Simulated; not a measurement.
Ru III, configuration [Kr] 4d6. All-electron calculation, Dirac Kohn-Sham, PBEsol, spin-unpolarised, spherical densities, finite nucleus; open shells fill j = l - 1/2 first; Fermi nuclear charge, rms radius 4.4809 fm. Program: a radial shooting solver on a logarithmic mesh with Libxc functionals.

Unscreened Slater integrals over Kohn-Sham orbitals (cm^-1). Large and small components are both included. Empty in this configuration: 5s1/2.

| integral | value |
|---|---|
| F0(4d5/2,4d5/2) | 130030 |
| F2(4d5/2,4d5/2) | 64632 |
| F4(4d5/2,4d5/2) | 42071 |
| F0(4d5/2,4d3/2) | 130700 |
| F2(4d5/2,4d3/2) | 64962 |
| G2(4d5/2,4d3/2) | 64937 |
| G4(4d5/2,4d3/2) | 42276 |
| F0(4d5/2,4p3/2) | 147750 |
| F2(4d5/2,4p3/2) | 71871 |
| G1(4d5/2,4p3/2) | 89704 |
| G3(4d5/2,4p3/2) | 54598 |
| F0(4d5/2,4p1/2) | 149120 |
| G3(4d5/2,4p1/2) | 53962 |
| F0(4d5/2,5s1/2) | 86154 |
| G2(4d5/2,5s1/2) | 17077 |
| F0(4d3/2,4d3/2) | 131380 |
| F2(4d3/2,4d3/2) | 65306 |
| F0(4d3/2,4p3/2) | 148730 |
| F2(4d3/2,4p3/2) | 72610 |
| G1(4d3/2,4p3/2) | 90879 |
| G3(4d3/2,4p3/2) | 55332 |
| F0(4d3/2,4p1/2) | 150130 |
| G1(4d3/2,4p1/2) | 90006 |
| F0(4d3/2,5s1/2) | 86316 |
| G2(4d3/2,5s1/2) | 16684 |
| F0(4p3/2,4p3/2) | 174740 |
| F2(4p3/2,4p3/2) | 91622 |
| F0(4p3/2,4p1/2) | 177070 |
| G2(4p3/2,4p1/2) | 92627 |
| F0(4p3/2,5s1/2) | 90079 |
| G1(4p3/2,5s1/2) | 6641.3 |
| F0(4p1/2,4p1/2) | 179510 |
| F0(4p1/2,5s1/2) | 90355 |
| G1(4p1/2,5s1/2) | 6325.1 |
| F0(5s1/2,5s1/2) | 72158 |

The run behind this needed 0.13 s on one thread (processor not recorded).
